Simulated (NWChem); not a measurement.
|  | SMILES | formula | geometry optimised at |
|---|---|---|---|
| A | FC(Cl)F | CHClF2 | B3LYP/6-31G* (spherical d) |
| B | [CuH] | CuH | B3LYP/6-31G* (spherical d) |
| C | Cl[SiH2][GeH3] | GeSiH5Cl | PBE-D3(BJ)/def2-SVP |
| D | F[Si]N | SiNH2F, singlet | PBE0/def2-SVP |

Question: Rank by dipole moment, lowest first, as NWChem gives it at PBE/6-31G*. Flexible species stand in one conformer each, which need not be the lowest.

Answer: A (1.42 D), C (1.70 D), B (2.10 D), D (2.56 D)
